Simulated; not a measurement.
Species: Ir23+. Configuration: [Ar] 3d10 4s2 4p5.75 4d10 4f8 5s0.25 (fractional occupations, a model configuration). All-electron calculation, scalar-relativistic Kohn-Sham, PW91, spin-polarised, spherical densities, finite nucleus; open shells are filled with parallel spins first (spin-orbit coupling, left out, can overturn this in heavy ions); Fermi nuclear charge, rms radius 5.4032 fm. Program: a radial shooting solver on a logarithmic mesh with Libxc functionals.

Normalised radial functions P(r) = r R(r), r in bohr:

```
   r/bohr * 4p up, o 4f down, + 5s down (the largest magnitude, 1.79, reaches the edge; | marks zero, & curves that meet)
 0.002131                             &  +
 0.002775                             &  +
 0.003613                             o* +
 0.004705                             o*  +
 0.006127                             o * +
 0.007978                             o * +
  0.01039                             o   &
  0.01353                             o  + *
  0.01761                             o+     *
  0.02293                            +o        *
  0.02986                         +   o          *
  0.03889                       +     o          *
  0.05063                       +     |o       *
  0.06593                         +   |o  *
  0.08585                         *   |+ o
   0.1118                *            |    o +
   0.1456             *               |        &
    0.188                   *         |   +         o
   0.2448                       +     |    *             o
   0.3188                +            |                    * o
   0.4151                     +       |                      o   *
   0.5406                             |       +          o *
   0.7039                             |         * o       +
   0.9166                             |  *  o            +
    1.193                             |*o       +
    1.554                             &  +
    2.024                             &
    2.635                             &
```

4p up: eigenvalue -1127.8 eV, 2 radial nodes at r = 0.0759, 0.226 bohr, <r> = 0.434 bohr, 90 % of the charge inside 0.626 bohr. 4f down: eigenvalue -674.01 eV, 0 radial nodes, <r> = 0.449 bohr, 90 % of the charge inside 0.691 bohr. 5s down (empty): eigenvalue -611.42 eV, 4 radial nodes at r = 0.0206, 0.0823, 0.212, 0.479 bohr, <r> = 0.802 bohr, 90 % of the charge inside 1.12 bohr.

The calculation behind this took 0.23 s of wall time on one thread of Arm Neoverse V2. The host was shared with other jobs, which can slow a run.
